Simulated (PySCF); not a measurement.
Numbering as in the mapped SMILES `[BH2:1][C:2]1=[CH:3][C:4]/1=[CH:5]/[CH3:6]`. Hydrogens are named by the atom that carries them.

Geometry: PBE0-D3(BJ)/def2-SVP; GIAO shifts from PySCF 2.14, gas phase, non-relativistic, averaged over equivalent atoms.

At mPW1PW91/pcSseg-1 (137 basis functions, 11 s wall time on 1 thread of an Arm Neoverse V1, shared host):
| atoms | δ (ppm) |
| --- | --- |
| B1 | 73.5 |
| C2 | 164.9 |
| C3 | 135.3 |
| C4 | 131.6 |
| C5 | 73.0 |
| C6 | 21.7 |
| H(C3) | 8.23 |
| H(B1) | 7.74 |
| H(C5) | 4.09 |
| H(C6) | 1.71 |

δ = σ(ref) − σ, references computed at the same level: $^{11}$B (σref 100.80) against BF3·OEt2; $^{13}$C (σref 183.54) and $^{1}$H (σref 31.32) vs TMS.

Estimate the result of repeating the calculation with PBE0/pcSseg-2.

Results:


```json
{"atoms": "B1", "δ at PBE0/pcSseg-2": "75.5", "change": "+2.0"}
{"atoms": "C2", "δ at PBE0/pcSseg-2": "169.8", "change": "+4.9"}
{"atoms": "C3", "δ at PBE0/pcSseg-2": "138.0", "change": "+2.7"}
{"atoms": "C4", "δ at PBE0/pcSseg-2": "135.5", "change": "+3.9"}
{"atoms": "C5", "δ at PBE0/pcSseg-2": "74.6", "change": "+1.6"}
{"atoms": "C6", "δ at PBE0/pcSseg-2": "21.7", "change": "+0.0"}
{"atoms": "H(C3)", "δ at PBE0/pcSseg-2": "8.29", "change": "+0.06"}
{"atoms": "H(B1)", "δ at PBE0/pcSseg-2": "7.70", "change": "-0.04"}
{"atoms": "H(C5)", "δ at PBE0/pcSseg-2": "4.10", "change": "+0.01"}
{"atoms": "H(C6)", "δ at PBE0/pcSseg-2": "1.73", "change": "+0.02"}
```

Referencing at the same level of theory: $^{11}$B (99.07 ppm) against BF3·OEt2; $^{13}$C (184.13 ppm) and $^{1}$H (31.25 ppm) against TMS.

The largest change is at C2 (fully substituted alkene carbon). Cost: 314 basis functions, 51 s wall time on 1 thread of an Arm Neoverse V1, shared host. The order of the carbon signals is the same at both levels.

A carbon bonded to boron is broadened by the quadrupolar boron nucleus and is often missing from a measured spectrum.
